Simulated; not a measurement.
The same group exchange along the group F, Cl, Br.

Program: an electronic-structure code. Geometries: PBE0-D4/def2-TZVP. ΔE: electronic, gas phase. CCSD(T)/CBS is the MP2 limit (def2-TZVPP, def2-QZVPP) plus CCSD(T) − MP2 in def2-TZVPP, frozen cores. Functionals use def2-TZVPP. For Br, Ga outer-core shells are correlated without core-valence functions, which leaves a few kJ/mol of doubt a bond. Scalar relativity is left out up to krypton. Each species was taken in one conformer, which may not be the lowest.

```
                                                reaction  revPBE-D4 (kcal/mol)
  `CCC(C)F` + `[CH3][GaH2]` → `C[CH2][GaH][CH3]` + `CCF`                  -0.8
`CCC(C)Cl` + `[CH3][GaH2]` → `C[CH2][GaH][CH3]` + `CCCl`                  -1.7
`CCC(C)Br` + `[CH3][GaH2]` → `C[CH2][GaH][CH3]` + `CCBr`                  -2.0
```

Task: Give the CCSD(T)/CBS values in the same order. (Best estimate.)

Result: The calculation gave: -1.4, -2.5, -2.5 kcal/mol.

Largest T1 diagnostic: 0.012, for `[CH3][GaH2]`.

Wall-clock times of runs on species here: PBE0-D4/def2-TZVP vibrational analysis (8 runs), 30 s to 3.2 min each. They ran on 2 to 4 threads of various AMD EPYC and Arm Neoverse processors (where recorded), plus one NVIDIA H100 GPU for one of the runs. Some shared hosts and GPUs; development build.
